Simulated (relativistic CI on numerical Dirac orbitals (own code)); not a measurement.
**Slater and spin-orbit integrals, Rg⁷⁶⁺**

Calculated at this level of theory: Dirac-Coulomb-Breit CI, separate exchange-only KLI orbitals for each configuration, model QED, unscaled Slater integrals (own radial code, finite nucleus).

Slater integrals F^k, G^k are unscaled and averaged over j, outside the closed core [Ar] 3d10; ζ comes from projecting the Hamiltonian with its Breit term on Σ l·s of the shell.

- 4s2 4p5: ζ(4p) = 4.7766e+06 cm⁻¹; <r>(4p) = 0.2301, <r^2>(4p) = 0.06057 (bohr units).
- 4s2 4p4 4d: F^2(4p,4p) = 427500, ζ(4p) = 4.7804e+06, F^2(4p,4d) = 423510, G^1(4p,4d) = 514100, G^3(4p,4d) = 329960, ζ(4d) = 513580 cm⁻¹; <r>(4p) = 0.2301, <r^2>(4p) = 0.06057, <r>(4d) = 0.2317, <r^2>(4d) = 0.06162 (bohr units).
- 4s2 4p4 4f: F^2(4p,4p) = 427350, ζ(4p) = 4.7731e+06, F^2(4p,4f) = 438960, G^2(4p,4f) = 324180, G^4(4p,4f) = 243650, ζ(4f) = 116700 cm⁻¹; <r>(4p) = 0.2302, <r^2>(4p) = 0.06061, <r>(4f) = 0.2102, <r^2>(4f) = 0.0496 (bohr units).

Averages of the first 10 configurations, taken without configuration mixing, which lowers the lowest level and can move excited configurations by several eV; other configurations of the list can lie among them:

```
Configuration  Parity  States  Average energy above the lowest level (eV)
      4s2 4p5     odd       6                                       297.2
   4s2 4p4 4d    even     150                                       991.8
       4s 4p6    even       2                                      1126.9
   4s2 4p4 4f     odd     210                                      1422.4
    4s 4p5 4d     odd     120                                      1813.4
    4s 4p5 4f    even     168                                      2244.0
4s2 4p3 4d 4f    even    2800                                      2118.5
   4s 4p4 4d2    even    1350                                      2505.7
       4p6 4d    even      10                                      2654.4
       4p6 4f     odd      14                                      3085.0
```

The calculation behind this took 1.3 s of wall time on one thread of Arm Neoverse V2. The host was shared with other jobs, which can slow a run.
